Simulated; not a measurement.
Species: Po44+. Configuration: [Kr] 4d4 (the NIST ground configuration).

All-electron calculation, Dirac Kohn-Sham, PBEsol, spin-unpolarised, spherical densities, point nucleus; open shells are shared between the two j in proportion to 2j + 1. Program: a radial shooting solver on a logarithmic mesh with Libxc functionals.

Energy parts (eV):
| part | energy |
|---|---|
| total | -570365.23 |
| kinetic | 676467.51 |
| electron-nucleus | -1361976.96 |
| Hartree | 123746.28 |
| exchange-correlation | -8602.06 |

Orbitals (lengths in bohr, moments of r in powers of bohr):
orbital  occ.  eigenvalue (eV)       <r^4>  small-component weight
1s1/2       2        -95178.23   3.134e-07                1.03e-01
2s1/2       2        -18881.00  0.00004434                2.40e-02
2p1/2       2        -18230.21  0.00002600                2.40e-02
2p3/2       4        -15773.44  0.00004312                2.10e-02
3s1/2       2        -6112.407    0.001523                8.26e-03
3p1/2       2        -5824.434    0.001307                8.20e-03
3p3/2       4        -5258.933    0.001865                7.34e-03
3d3/2       4        -4798.276    0.001193                7.20e-03
3d5/2       6        -4678.148    0.001323                6.97e-03
4s1/2       2        -2755.269     0.02342                3.50e-03
4p1/2       2        -2628.909     0.02308                3.42e-03
4p3/2       4        -2450.207     0.03013                3.15e-03
4d3/2     1.6        -2251.668     0.02792                3.00e-03
4d5/2     2.4        -2214.177     0.02996                2.93e-03

The highest occupied level is 4d5/2 at -2214.2 eV. Summed over all electrons, <r^2> = 2.233 bohr^2, which gives a Langevin (diamagnetic) susceptibility term of -1.77 x 10^-6 cm^3/mol.

Cost: the calculation behind this took 0.15 s on one thread (processor not recorded).
